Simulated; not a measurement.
`CO[SiH2][GeH3]` and `CS[SiH2][GeH3]` differ in one element.

PBE0-D4/def2-TZVP geometries, multiplicity 1. Each molecule was computed in one conformer, which needn't be the lowest.

Scalar relativity is left out up to krypton.

```csv
property,`CO[SiH2][GeH3]`
LUMO energy (ωB97M-V/def2-TZVPP) / eV,1.59
HOMO–LUMO gap (B3LYP/def2-TZVPP) / eV,7.08
"ideal-gas entropy at 298 K and 1 bar (rigid rotor, harmonic PBE0-D4/def2-TZVP) / J/(mol·K)",376
HOMO energy (ωB97M-V/def2-TZVPP) / eV,-9.73
size of the dipole moment (PBE/def2-TZVPP) / D,1.01
HOMO–LUMO gap (PBE/def2-TZVPP) / eV,5.35
```

(1) Give the same properties after the change, and the shifts. (An estimate is asked.)

## Answers

(1) The program gave:
```
                                                                                  property  `CS[SiH2][GeH3]`  shift
                                                     LUMO energy (ωB97M-V/def2-TZVPP) / eV              1.59   0.00
                                                     HOMO–LUMO gap (B3LYP/def2-TZVPP) / eV              6.25  -0.83
ideal-gas entropy at 298 K and 1 bar (rigid rotor, harmonic PBE0-D4/def2-TZVP) / J/(mol·K)               388     12
                                                     HOMO energy (ωB97M-V/def2-TZVPP) / eV             -8.94   0.79
                                            size of the dipole moment (PBE/def2-TZVPP) / D              1.26   0.25
                                                       HOMO–LUMO gap (PBE/def2-TZVPP) / eV              4.66  -0.69
```

Dipoles are sizes alone; their direction can turn. Modes under 60 cm⁻¹, often nearly free rotors, make the harmonic entropy too high.

B3LYP here is the variant with VWN-RPA as its local correlation; programs differ in this.

Positive LUMOs are unbound, so they and the gaps depend on the basis.

Wall times of runs on species here (12 atoms): PBE0-D4/def2-TZVPP single point (2 runs), 2.3 to 3.7 s each; B97M-V/def2-TZVPP single point (2 runs), 4.8 to 11 s each; wB97M-V/def2-TZVPP single point (2 runs), 7.5 to 14 s each; PBE0-D4/def2-TZVP relaxation (2 runs), 19 to 44 s each; PBE0-D4/def2-TZVP vibrational analysis (2 runs), 1.7 to 2.8 min each. They ran on 4 threads of Arm Neoverse V1 or Intel Xeon 6975P-C. The hosts were shared, so the times are rough. The program was a development build.
